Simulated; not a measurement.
Reactions of `[BH2][GeH2][SiH2]C`.

Gas-phase electronic energies from the program, PBE0-D4/def2-TZVP geometries. CCSD(T)/CBS is the MP2 limit (def2-TZVPP, def2-QZVPP) plus CCSD(T) − MP2 in def2-TZVPP, frozen cores. This one scheme is used for every species. DFT in def2-TZVPP. def2 core potentials past Kr. For Ge, Sn outer-core shells are correlated without core-valence functions, which leaves a few kJ/mol of doubt a bond. Scalar relativity is left out up to krypton. Each species was taken in one conformer, which may not be the lowest.

| reaction | HF/CBS(def2) (kJ/mol) | PBE0-D4 (kJ/mol) | CCSD(T)/CBS(def2) (kJ/mol) |
| --- | --- | --- | --- |
| `[BH2][GeH2][SiH2]C` → `B[CH2][GeH2][SiH3]` | -7 | -17 | -16 |
| `[BH2][GeH2][SiH2]C` + PH₃ → `C[SiH2][GeH2][PH2]` + BH₃ | -32 | -25 | -25 |
| `[BH2][GeH2][SiH2]C` + `C[SiH2]OP` → `C[SiH2][GeH2][PH2]` + `BO[SiH2]C` | -180 | -189 | -184 |
| `[BH2][GeH2][SiH2]C` + `BC(C)=C=C` → `BC(B)=C=C` + `C[SiH2][GeH2][CH3]` | -69 | -54 | -56 |
| `[BH2][GeH2][SiH2]C` + HCl → `C[SiH2][GeH2][Cl]` + BH₃ | -103 | -69 | -70 |
| `[BH2][GeH2][SiH2]C` + `[CH3][SnH3]` → `B[CH2][SnH3]` + `C[SiH2][GeH3]` | -37 | -40 | -39 |
| `[BH2][GeH2][SiH2]C` + `O[SiH2]F` → `[BH2][GeH2][O][SiH2]F` + `C[SiH3]` | -50 | 2 | -10 |
| `[BH2][GeH2][SiH2]C` + CH₃OH → `BOC` + `C[SiH2][GeH3]` | -169 | -153 | -154 |
| `[BH2][GeH2][SiH2]C` → `C[SiH2][BH][GeH3]` | 31 | 34 | 35 |
| `[BH2][GeH2][SiH2]C` + `[OH][Ge][SH]` → `C[O][Ge][SH]` + `[BH2][GeH2][SiH3]` | 90 | 99 | 101 |

Largest T1 diagnostic: 0.015, for `C[O][Ge][SH]`.

Wall times of runs on species here (2 to 14 atoms): PBE0-D4/def2-TZVPP single point (24 runs), 0.2 to 17 s each on 2 to 4 threads, plus one NVIDIA H100 GPU for one of the runs; CCSD(T)/def2-TZVPP single point (24 runs), 0.25 s to 12 min each on 2 to 4 threads, plus one NVIDIA H100 GPU for one of the runs. They ran on various AMD EPYC, Arm Neoverse and Intel Xeon processors (where recorded). Some hosts and some GPUs were shared, so the times are rough. The program was a development build.
